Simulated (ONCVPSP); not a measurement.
Plane-wave convergence, ONCV potential for At (Z = 85)

| Item | Value |
| --- | --- |
| Element | astatine (At) |
| Generator | ONCVPSP 4.0.1 |
| Type | optimised norm-conserving Vanderbilt (ONCV) |
| Functional | PBE |
| Relativity | scalar-relativistic |
| Frozen core | [Xe] |
| Valence charge | 31 |
| Reference configuration | 4f14 5d10 6s2 6p5 |
| Partial waves | 6s: rc 1.80 bohr, ncon 4, nbas 9, qcut 2.8 1/bohr, 2 projectors, debl 3.1 Ha; 6p: rc 2.00 bohr, ncon 5, nbas 8, qcut 4.6 1/bohr, 1 projector; 5d: rc 1.85 bohr, ncon 3, nbas 8, qcut 9 1/bohr, 2 projectors, debl 1.5 Ha; 4f: rc 0.55 bohr, ncon 3, nbas 7, qcut 35.1 1/bohr, 1 projector |
| Local potential | polynomial inside 0.35 bohr (lpopt 2, dvloc0 3 Ha) |
| Core correction | Teter function, fcfact 2.5, rcfact 1.65 |

**Question.** For each optimised wave give the share of its norm inside rc, the residual kinetic energy above qcut (Ha) and the cutoffs (Ha) for errors of 10, 1, 0.1 and 0.01 mHa per electron.

**Answer.**

```csv
wave,norm inside rc,residual KE,10 mHa,1 mHa,0.1 mHa,0.01 mHa
6s,0.443,4.0e-02,11.2,63.0,75.0,97.8
s projector 2,0.094,2.1e-01,13.1,38.4,69.6,95.9
6p,0.271,1.1e-03,4.0,12.4,44.4,51.2
5d,0.945,5.4e-08,22.4,27.4,31.5,34.7
d projector 2,0.005,1.5e-09,9.4,17.1,23.2,28.4
4f,0.802,2.9e-07,428.9,485.0,532.8,567.7
```

The occupied waves need 485 Ha and 533 Ha for 1 and 0.1 mHa. Rows with under 1 % of the norm inside rc give no meaningful cutoff. Note: ghosts flagged at negative energy: s at -1744.0 eV, s at -392.3 eV, p at -1418.4 eV, p at -214.8 eV, d at -3622.9 eV; GHOST(+) flagged for s at 161.4 eV. A true bound ghost makes a file unfit for plane-wave use.

Cost: the ONCVPSP run behind this took 3.6 s on one thread (processor not recorded).
